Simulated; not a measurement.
All-electron atom: Lr20+ in [Hg] 5f3. Method: non-relativistic Kohn-Sham, TPSS, spin-polarised, spherical densities, point nucleus; open shells are filled with parallel spins first (spin-orbit coupling, left out, can overturn this in heavy ions); meta-GGA in the generalised Kohn-Sham scheme; relativity is left out, which matters for an element this heavy; computed with a radial shooting solver on a logarithmic mesh with Libxc functionals.

Unscreened Slater integrals over Kohn-Sham orbitals (eV). They are taken over the spin-up orbitals.

F0(6s,6s): 22.126
F0(6s,5f): 25.470
G3(6s,5f): 3.8953
F0(6s,5d): 26.025
G2(6s,5d): 2.9379
F0(6s,5p): 26.289
G1(6s,5p): 2.4070
F0(5f,5f): 33.615
F2(5f,5f): 17.565
F4(5f,5f): 11.927
F6(5f,5f): 8.9599
F0(5f,5d): 35.128
F2(5f,5d): 18.359
F4(5f,5d): 12.498
G1(5f,5d): 22.801
G3(5f,5d): 14.599
G5(5f,5d): 10.632
F0(5f,5p): 35.887
F2(5f,5p): 18.689
G2(5f,5p): 17.637
G4(5f,5p): 12.308
F0(5d,5d): 36.937
F2(5d,5d): 19.697
F4(5d,5d): 13.598
F0(5d,5p): 37.832
F2(5d,5p): 20.261
G1(5d,5p): 25.730
G3(5d,5p): 16.457
F0(5p,5p): 38.823
F2(5p,5p): 21.021

Derived for the open shells (J is the average intra-shell exchange parameter used in DFT+U). 5f: F4/F2 = 0.679, F6/F2 = 0.510, J = (286 F2 + 195 F4 + 250 F6)/6435 = 1.490 eV.

Time and hardware: the run behind this took 0.25 s on one thread (processor not recorded).
